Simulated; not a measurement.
Task: The mean radii <r> (bohr) of the occupied orbitals of an atom or ion are listed with their occupations. Method: scalar-relativistic Kohn-Sham, PBEsol, spin-polarised, spherical densities, point nucleus; computed with a radial shooting solver on a logarithmic mesh with Libxc functionals.

| orbital | occ. | <r> |
|---|---|---|
| 1s up | 1 | 0.01216 |
| 1s down | 1 | 0.01216 |
| 2s up | 1 | 0.05105 |
| 2s down | 1 | 0.05105 |
| 2p up | 3 | 0.04873 |
| 2p down | 3 | 0.04873 |
| 3s up | 1 | 0.1320 |
| 3s down | 1 | 0.1320 |
| 3p up | 3 | 0.1382 |
| 3p down | 3 | 0.1382 |
| 3d up | 5 | 0.1262 |
| 3d down | 5 | 0.1262 |
| 4s up | 1 | 0.2838 |
| 4s down | 1 | 0.2838 |
| 4p up | 3 | 0.3094 |
| 4p down | 3 | 0.3094 |
| 4d up | 5 | 0.3198 |
| 4d down | 5 | 0.3198 |
| 4f up | 7 | 0.3101 |
| 4f down | 7 | 0.3100 |
| 5s up | 1 | 0.5773 |
| 5s down | 1 | 0.5765 |
| 5p up | 3 | 0.6550 |
| 5p down | 3 | 0.6540 |
| 5d up | 5 | 0.7569 |
| 5d down | 5 | 0.7560 |
| 6s up | 1 | 1.259 |
| 6s down | 1 | 1.265 |
| 6p up | 3 | 1.579 |
| 6p down | 3 | 1.588 |
| 5f up | 7 | 1.093 |
| 5f down | 3 | 1.105 |
| 7s up | 1 | 3.102 |

Name the element and its charge. Open shells, if any, are filled with parallel spins first.

Result: Z = 99, einsteinium, charge +2: Es2+ in [Rn] 5f10 7s1. The 1s radius gives Z: for a bare nucleus <r> = (2 gamma + 1)/(2Z) with gamma = sqrt(1 - (Z/c)^2), 0.01203 bohr for Z = 99, and screening makes it slightly larger (0.01216 here). The occupations add up to 97, and the charge is Z minus that.

Timing: the run behind this took 0.39 s (wall time) on one thread (processor not recorded).
